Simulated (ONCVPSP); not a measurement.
## Po (Z = 84): ONCV pseudisation with PBE, scalar-relativistic reference atom.

| Item | Value |
| --- | --- |
| Element | polonium |
| Generator | ONCVPSP 4.0.1 |
| Type | optimised norm-conserving Vanderbilt (ONCV) |
| Functional | PBE |
| Relativity | scalar-relativistic |
| Frozen core | [Kr] 4d10 4f14 |
| Valence charge | 24 |
| Reference configuration | 5s2 5p6 5d10 6s1.75 6p4.25 |
| Partial waves | 5s+6s: rc 1.40 bohr, ncon 5, nbas 9, qcut 9.8 1/bohr, 3 projectors, debl 2.3 Ha; 5p+6p: rc 1.65 bohr, ncon 4, nbas 8, qcut 8.3 1/bohr, 2 projectors; 5d: rc 1.45 bohr, ncon 3, nbas 7, qcut 10.3 1/bohr, 2 projectors, debl 3.6 Ha; f scattering state at 0.21 Ha: rc 1.75 bohr, ncon 4, nbas 7, qcut 5.9 1/bohr, 1 projector |
| Local potential | polynomial inside 0.90 bohr (lpopt 3, dvloc0 2 Ha) |
| Core correction | polynomial model core, fcfact 0.5 |

All-electron outer shells of the reference configuration (PBE, scalar-relativistic, ld1.x):

```csv
shell,level (eV),outermost node (bohr),outermost maximum (bohr)
4d,-459.37,0.18,0.38
4f,-173.57,–,0.34
5s,-172.34,0.43,0.76
5p,-106.62,0.47,0.83
5d,-33.63,0.50,0.99
6s,-17.16,0.96,1.79
6p,-5.79,1.11,2.30
```

(1) Estimate the cutoffs (Ha) at which the residual kinetic energy of the hardest occupied pseudo-wave falls to 1 and 0.1 mHa per electron.

(2) What does a ghost test show?

(3) Tests: 5s2 5p6 5d10 6s2 6p4; 5s2 5p6 5d10 6s2 6p3; 5s2 5p6 5d10 6s2 6p2; 5s2 5p6 5d10 6s2 6p3.5. Which has the largest error in its energy relative to the reference configuration, and how large is it?

Results:

(1) 38 Ha and 43 Ha.

(2) No bound ghost flagged; GHOST(+) flagged for s at 516.0 eV.

(3) 5s2 5p6 5d10 6s2 6p2, with -13 meV (all-electron minus pseudo) on +23.37 eV.

Cost: the ONCVPSP run behind this needed 6.7 s (wall time) on one thread (processor not recorded).
